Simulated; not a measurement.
Species: the xenon ion Xe2+. Configuration: [Kr] 4d10 5s2 5p4 (the NIST ground configuration).

All-electron calculation, scalar-relativistic Kohn-Sham, revPBE, spin-polarised, spherical densities, point nucleus; open shells are filled with parallel spins first (spin-orbit coupling, left out, can overturn this in heavy ions). Program: a radial shooting solver on a logarithmic mesh with Libxc functionals.

Energy parts (eV):
part                       energy
total                 -202624.923
kinetic                213092.588
electron-nucleus      -489339.461
Hartree                 78688.560
exchange-correlation    -5066.610

Orbitals (lengths in bohr, moments of r in powers of bohr; r(90%) holds 90 % of the orbital's charge):
orbital	occ.	eigenvalue (eV)	<r>	r(90%)
1s up	1	-34396.32	0.02665	0.0480
1s down	1	-34396.24	0.02665	0.0480
2s up	1	-5371.267	0.1146	0.177
2s down	1	-5371.228	0.1146	0.177
2p up	3	-4821.285	0.1003	0.163
2p down	3	-4821.211	0.1003	0.163
3s up	1	-1115.736	0.3063	0.450
3s down	1	-1115.663	0.3063	0.450
3p up	3	-938.1509	0.3044	0.456
3p down	3	-938.0666	0.3043	0.456
3d up	5	-675.0339	0.2809	0.441
3d down	5	-674.9527	0.2808	0.441
4s up	1	-218.8424	0.7165	1.03
4s down	1	-218.6756	0.7165	1.03
4p up	3	-162.6128	0.7646	1.12
4p down	3	-162.4442	0.7643	1.12
4d up	5	-80.6732	0.8758	1.33
4d down	5	-80.4147	0.8728	1.32
5s up	1	-39.9596	1.788	2.57
5s down	1	-38.2927	1.783	2.57
5p up	3	-27.3244	2.083	3.02
5p down	1	-25.5932	2.099	3.07
6s up	0	-11.6987	4.194	5.93
6s down	0	-11.1809	4.273	6.04

The highest occupied level is 5p down at -25.593 eV. Spin moment in Bohr magnetons: 2.

Run time: the run behind this took 0.32 s (wall time) on one thread (processor not recorded).
